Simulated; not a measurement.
Correlation energies from several functionals, in hartree. Species: Co4+ [Ar] 3d5; In2+ [Kr] 4d10 5s1. Calculated with a radial shooting solver on a logarithmic mesh with Libxc functionals: non-relativistic Kohn-Sham, exchange-only LDA, spin-polarised, spherical densities, point nucleus. Every spin shell is full or empty, so the densities are truly spherical. Functionals are evaluated on that one density, not self-consistently.

functional	Co4+	In2+
PW92	-2.0635	-4.5638
PZ	-2.0511	-4.5613
Chachiyo	-2.0242	-4.5039
PBE	-1.0417	-2.5376
PBEsol	-1.1992	-2.8707
PW91	-1.1415	-2.7435
TPSS	-1.0460	-2.5380
SCAN	-1.0327	-2.5302
Tao-Mo	-0.98475	-2.4516

Of two timed runs behind this, the shorter needed 0.12 s of wall time and the longer 0.19 s, on one thread (processor not recorded).
